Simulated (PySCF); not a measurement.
An unknown is described by computed data only.

Formula: C6H5Cl.

| Item | Value |
| --- | --- |
| Rotational structure | rotational constants A, B, C: 12.318, 0.706, 0.668 GHz [GFN2-xTB] |
| Polarisability | 114.4 au [PBE0/def2-SVPD] |
| 1H NMR | chemical shifts (computed TMS as zero) by class: 7.10 (1 H), 6.48 (1 H), 6.35 (1 H), 5.63 (2 H) ppm [GIAO PBE0/pcSseg-1] |
| UV, strongest line | among the 6 lowest singlet transitions: S2 at 4.27 eV (290 nm, f = 0.896) [TDDFT PBE0/def2-SVPD] |
| 13C NMR | chemical shifts (computed TMS as zero) by class: 183.8 (1 C), 179.8 (1 C), 137.3 (1 C), 135.3 (1 C), 114.3 (1 C), 103.7 (1 C) ppm [GIAO PBE0/pcSseg-1] |
| Triplet | lowest triplet excitation (Tamm–Dancoff): 2.04 eV [TDA PBE0/def2-SVPD] |
| NMR, other nuclei | isotropic shieldings of nuclei other than C and H, by class: 756 (1 Cl) ppm [GIAO PBE0/pcSseg-1] |

The electronic properties come from PySCF, for the isolated species, density fitting. Levels stand in brackets. Geometry: GFN2-xTB, one conformer, isolated molecule. NMR values are class means; diastereotopic atoms form classes of their own.

Question: What is the compound? Reason from the data.

Answer: Numbering: `[CH2:1]=[C:2]=[C:3]=[CH:4]/[CH:5]=[CH:6]\[Cl:7]`. Its formula, C6H5Cl, gives 4 degrees of unsaturation: 0 rings and 4 π bonds in the structure found. 6 carbons fall into 6 classes; from least to most shielded: central carbon of cumulated double bonds [C3] (183.8 ppm), central carbon of cumulated double bonds [C2] (179.8 ppm), alkene CH carbon [C5] (137.3 ppm), vinylic C–Cl carbon [C6] (135.3 ppm), outer carbon of cumulated double bonds [C4] (114.3 ppm), outer carbon of cumulated double bonds [C1] (103.7 ppm). Hydrogen classes from least to most shielded: 1 H on an outer carbon of cumulated double bonds, C4 (7.10 ppm), 1 H on an alkene CH carbon, C5 (6.48 ppm), 1 H on a vinylic C–Cl carbon, C6 (6.35 ppm), 2 H on an outer carbon of cumulated double bonds, C1 (5.63 ppm). The other shieldings belong to: 756 ppm, vinyl chlorine [Cl7]. The optimised geometry has point group Cs and is an asymmetric top. Structure: `C=C=C=C/C=C\Cl`. Computed isomers that give other values at the same levels: `Clc1ccccc1` (13C chemical shifts (computed TMS as zero) by class: 146.2 (1 C), 135.2 (2 C), 134.9 (2 C), 131.6 (1 C) ppm); `C#C[C@@H]1C(=C)[C@H]1Cl` (rotational constant A: 3.427 GHz; this holds for the one conformer computed); `C#C[C@@H]1[C@H]2[C@H](Cl)[C@@H]12` (rotational constant A: 12.864 GHz; this holds for the one conformer computed). The assignments are read from this structure; whether some other isomer fits the data as well wasn't checked.

The values belong to the conformer `[CH2:1]=[C:2]=[C:3]=[CH:4]/[CH:5]=[CH:6]\[Cl:7]`: C3–C4–C5–C6 180°.

Run times: 5 timed runs behind this (inputs of 12 atoms) needed 12 to 35 s of wall time each (median 16 s), on one thread of Arm Neoverse V1 or Arm Neoverse V2 (where recorded). For example: PBE0/pcSseg-1 NMR shielding (2 runs), 12 s each; TDDFT PBE0/def2-SVPD, 16 s. The times give a sense of scale, and aren't a controlled comparison. Some hosts were shared, so the times are rough.
